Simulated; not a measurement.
Compare A (`SC1[SiH2]C[SiH2]1`) with its isomer B (`C[SiH]1[SiH2]CS1`).

Computed with an electronic-structure code on PBE0-D4/def2-TZVP structures; ΔE is electronic, products minus reactants. CBS: MP2 limit from def2 TZ/QZ plus the TZ coupled-cluster correction, frozen cores. DFT in def2-TZVPP. B3LYP here is the variant with VWN-RPA as its local correlation; programs differ in this. One conformer a species, not always the lowest.

(1) Which isomer does CCSD(T)/CBS put lower? Give the gap. (Best estimate.)

(2) Give E(B) − E(A) in kJ/mol with PBE-D4, LDA (SPW92), HF/def2-TZVPP, B3LYP-D4, CCSD(T)/def2-TZVPP, CCSD(T)/def2-SVP, r2SCAN-D4. (An estimate is asked.)

(3) Does the order hold for the free energy at 298.15 K (harmonic terms from PBE0-D4)? (Estimate.)

Largest T1 diagnostic: 0.012.

Results:

(1) The calculation gave: B, by 79.7 kJ/mol.

(2) Computed: PBE-D4 -91.0, LDA (SPW92) -83.8, HF/def2-TZVPP -76.9, B3LYP-D4 -82.4, CCSD(T)/def2-TZVPP -78.6, CCSD(T)/def2-SVP -75.1, r2SCAN-D4 -85.0. None reverses the order clearly.

(3) The program gave: Yes: G(B) − G(A) = -67.0 kJ/mol, for one conformer each. Modes under 60 cm⁻¹, often nearly free rotors, make the harmonic entropy too high.

At CCSD(T), def2-SVP lies +4.6 kJ/mol from the extrapolated value and def2-TZVPP +1.1 kJ/mol. Leaving LDA and LC-ωPBE aside and taking each functional with its dispersion term where it has one, the values, not all of them listed here, spread over 16.6 kJ/mol, from PBE-D4 to ωB97M-V. LDA lies +8.3 kJ/mol from PBE without D4.

Wall-clock times of runs on species here (13 atoms): PBE-D4/def2-TZVPP single point (2 runs), 3 to 3.5 s each; CCSD(T)/def2-SVP single point (2 runs), 4.4 to 5.5 s each; wB97M-V/def2-TZVPP single point (2 runs), 11 to 15 s each; PBE0-D4/def2-TZVP vibrational analysis (2 runs), 2.7 to 3.8 min each. They ran on 4 threads of Intel Xeon 6975P-C or virtual AMD Turin. The hosts were shared with other jobs. The program was a development build.
